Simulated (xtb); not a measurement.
xtb input (GFN2-xTB):

```bash
xtb mol.xyz --gfn 2 --sp --chrg -1 --uhf 4
```
mol.xyz:
```
1

Tc     0.00000000     0.00000000     0.00000000
```

From its output:

```
[ERROR] Program stopped due to fatal error
-3- Single point calculation terminated
-2- xtb_calculator_singlepoint: Electronic structure method terminated
-1- scf: Self consistent charge iterator did not converge
########################################################################
```

The run did not converge; its last values are not results.
